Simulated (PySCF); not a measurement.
The numbers are results of B3LYP-D3(BJ)/def2-TZVP // PBE-D3(BJ)/def2-SVP (PySCF), not measurements. Isolated molecules, 0 K electronic values unless said otherwise. One relaxed conformer stands for a flexible species; it need not be the lowest. B3LYP has the VWN-RPA correlation part, as in Gaussian. 

Reference species: [W(Cl)4(CH3)2] (neutral, multiplicity 1).

```json
{
 "HOMO": "-8.16 eV",
 "coordination_number": "6"
}
```

Changed species: [W(CH3)6] (6 of 6 Cl replaced by CH3; the reference has 2 of 6 Cl replaced by CH3).

### Question
Predict the effect on the HOMO and coordination number.

### Answer
the HOMO increases by 1.32 eV, to -6.84 eV; the coordination number stays essentially unchanged.
